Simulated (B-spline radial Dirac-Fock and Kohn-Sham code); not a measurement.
Core and valence levels of Pa

System: the Pa atom, configuration [Rn] 5f4 6d1 (not the ground configuration); nuclear rms radius 5.6995 fm (A = 231).

Level of theory: ΔSCF Dirac-Fock with Breit, self-energy and vacuum polarisation, finite nucleus, configuration average; a B-spline atomic structure program. No correlation. Energies are counted from the vacuum level. Subshells whose hole state is unreliable or did not converge are left out.

All terms are in eV, carry their sign (relaxation lowers the binding energy) and add up to the binding energy; ⟨r⟩ is the mean radius of the orbital in the initial state.

```
subshell  −ε (Koopmans)  relaxation    Breit  self-energy  vacuum polarisation  binding energy  ⟨r⟩ (bohr)
       K       113407.3     -109.39  -461.95      -326.52                80.28        112589.7       0.014
      L1        21275.2      -68.18   -56.97       -52.97                12.52         21109.6       0.057
      L2        20479.8      -73.85   -94.23        -4.35                 1.40         20308.7       0.047
      L3        16850.1      -68.06   -50.81        -4.84                -0.37         16726.0       0.057
      M1         5429.3      -41.54   -11.22       -12.46                 2.92          5367.0       0.149
      M2         5069.0      -43.08   -18.96        -1.35                 0.36          5005.9       0.141
      M3         4226.3      -39.86    -9.52        -1.29                -0.11          4175.5       0.159
      M4         3656.5      -43.50    -8.32         0.78                -0.13          3605.3       0.137
      M5         3485.8      -42.41    -5.48         0.34                -0.12          3438.2       0.142
      N1         1414.3      -22.53    -2.57        -3.31                 0.78          1386.7       0.326
      N2         1251.4      -22.66    -4.43        -0.31                 0.09          1224.1       0.324
      N3         1030.2      -20.93    -1.92        -0.30                -0.04          1007.0       0.359
      N4          769.0      -21.16    -1.39         0.21                -0.04           746.7       0.357
      N5          727.9      -20.64    -0.72         0.11                -0.03           706.6       0.367
      N6          383.9      -21.37    -0.02         0.18                -0.03           362.6       0.359
      N7          373.4      -21.05     0.27         0.14                -0.03           352.7       0.364
      O1          321.4      -12.52    -0.59        -0.81                 0.19           307.7       0.687
      O2          256.5      -12.15    -0.96        -0.06                 0.02           243.4       0.717
      O3          205.2      -11.13    -0.37        -0.06                -0.01           193.7       0.792
      O4          107.0      -10.08    -0.20         0.04                -0.01           96.78       0.896
      O5          99.06       -9.57    -0.07         0.02                -0.01           89.43       0.924
      P1          51.80       -5.43    -0.15        -0.17                 0.04           46.09       1.560
      P2          31.67       -4.69    -0.19        -0.02                 0.01           26.77       1.740
      P3          23.03       -3.79    -0.09        -0.02                 0.00           19.14       1.984
    P4,5           3.53       -1.06    -0.03        -0.01                 0.00            2.42       4.152
```

For the deepest level, K (1s), the Breit terms make up -0.410 % of the binding energy, QED -0.219 % and orbital relaxation -0.097 %.

Spin-orbit splittings: 2p 3582.7 eV, 3p 830.4 eV, 3d 167.2 eV, 4p 217.1 eV, 4d 40.04 eV, 4f 9.94 eV, 5p 49.69 eV, 5d 7.35 eV.

Values without a named source are computed, but for edge energies of neutral atoms, which are taken from tables.
